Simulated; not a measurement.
Isolated molecules relaxed with PBE0-D4/def2-TZVP; ΔE leaves out vibrations. CBS: MP2 limit from def2 TZ/QZ plus the TZ coupled-cluster correction, frozen cores. Functionals use def2-TZVPP.

Reaction (redistribution): `C#[C][Al]([F])[Cl]` + `BB(C)F` → `C#[C][Al]([F])[F]` + `BB(C)Cl`

`C#[C][Al]([F])[Cl]`:

Cartesian coordinates in Å:
```
C -0.156 -0.062 1.879
C -0.090 -0.058 0.672
Al 0.034 -0.031 -1.202
F -0.884 -1.047 -2.098
Cl 1.312 1.262 -2.194
H -0.216 -0.065 2.944
```

`BB(C)F`:

Z-matrix (Å, degrees):
```
C
B 1 1.566
H 1 1.091 2 114.9
H 1 1.097 2 108.4 3 -120.7
H 1 1.095 2 110.2 3 123.3
F 2 1.340 1 116.6 3 -172.8
B 2 1.680 1 123.7 3 7.8
H 7 1.199 2 121.8 1 -89.4
H 7 1.199 2 122.1 1 87.0
```

`C#[C][Al]([F])[F]`:

```xyz
6

C     1.536    0.810    0.627
C     0.531    0.280    0.217
Al   -1.030   -0.543   -0.420
F    -0.955   -1.778   -1.489
F    -2.507   -0.048    0.076
H     2.424    1.278    0.990
```

`BB(C)Cl`:

Cartesian coordinates in Å:
```
B -0.349 1.015 -1.232
B 0.397 0.177 -0.011
C -0.115 -0.978 0.896
Cl 2.033 0.815 0.268
H -0.226 0.687 -2.378
H -0.988 2.006 -1.022
H 0.681 -1.668 1.189
H -0.484 -0.516 1.822
H -0.948 -1.538 0.468
```

```tsv
level	ΔE (eV)
LDA (SPW92)	0.14
B2PLYP	0.16
PBE	0.13
BHLYP	0.23
HF/def2-SVP	0.39
SCS-MP2/def2-TZVPP	0.13
CCSD(T)/def2-TZVPP	0.14
SCS-MP2/def2-QZVPP	0.11
```

**Question.** What does CCSD(T)/CBS give? (An estimate is asked.)

**Answer.** Computed: +0.12 eV. The listed levels differ from it by 0.02, 0.04, 0.01, 0.11, 0.27, 0.01, 0.02, -0.01 eV.

Largest T1 diagnostic among the species: 0.014.

Leaving LDA and LC-ωPBE aside and taking each functional with its dispersion term where it has one, the values, not all of them listed here, spread over 0.12 eV, from revPBE-D4 to BHLYP-D4. From PBE to PBE0 (25 % exact exchange), in def2-TZVPP and without D4, ΔE moves by +0.04 eV. In def2-TZVPP, CCSD(T) changes the Hartree–Fock value by −0.17 eV (the triples alone add −0.02 eV) and MP2 changes it by −0.22 eV.

CCSD(T)/CBS has its own doubt, a few kJ/mol and more with outer-core shells, so smaller differences from it don't rank the levels.

Wall times of runs on species here (6 to 9 atoms): revPBE-D4/def2-TZVPP single point (4 runs), 1.4 to 2.6 s each; CCSD(T)/def2-SVP single point (4 runs), 2.3 to 2.9 s each; PBE0-D4/def2-TZVPP single point (4 runs), 2 to 3.3 s each; BHLYP-D4/def2-TZVPP single point (4 runs), 2 to 3.3 s each; PBE0-D4/def2-TZVP relaxation (4 runs), 14 to 60 s each; PBE0-D4/def2-TZVP vibrational analysis (4 runs), 72 s to 2.2 min each. They ran on 2 threads of AMD EPYC 7B13 or Arm Neoverse V1 (where recorded). Some hosts were shared, and the program was a development build.
